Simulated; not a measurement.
All-electron atom: the flerovium ion Fl0.25+ in [Rn] 5f14 6d9.75 7s2 7p2 (fractional occupations, a model configuration).

All-electron calculation, scalar-relativistic Kohn-Sham, PBE, spin-unpolarised, spherical densities, finite nucleus; Fermi nuclear charge, rms radius 6.1 fm (estimated from 0.836 A^(1/3) + 0.57 fm). Program: a radial shooting solver on a logarithmic mesh with Libxc functionals.

Energy parts (eV):
part                       energy
total                 -1339633.90
kinetic                1802131.06
electron-nucleus      -3595820.41
Hartree                 473275.43
exchange-correlation    -19219.96

Orbitals (lengths in bohr, moments of r in powers of bohr; r(max) is where P^2 peaks):
orbital  occ.  eigenvalue (eV)    r(max)
1s          2        -201830.7  0.005008
2s          2        -41465.06   0.03307
2p          6        -30735.39   0.03107
3s          2        -11166.13   0.09615
3p          6        -8311.512    0.1054
3d         10        -6643.185   0.08758
4s          2        -3221.733    0.2134
4p          6        -2298.985    0.2406
4d         10        -1664.819    0.2436
4f         14        -1085.117    0.2049
5s          2        -853.8176    0.4243
5p          6        -545.4443    0.4888
5d         10        -312.9258    0.5370
5f         14        -101.3003    0.5881
6s          2        -165.2111    0.8344
6p          6         -80.2841     1.015
6d       9.75         -19.7074     1.292
7s          2         -17.6835     1.875
7p          2          -4.8865     2.766

The highest occupied level is 7p at -4.887 eV. The density falls to 0.001 e/bohr^3 at r = 4.76 bohr. The electron density at the nucleus is 4.888e+07 e/bohr^3 (large components only). Summed over all electrons, <r^2> = 89.31 bohr^2, which gives a Langevin (diamagnetic) susceptibility term of -70.7 x 10^-6 cm^3/mol.

Run time: the run behind this needed 0.22 s of wall time on one thread (processor not recorded).
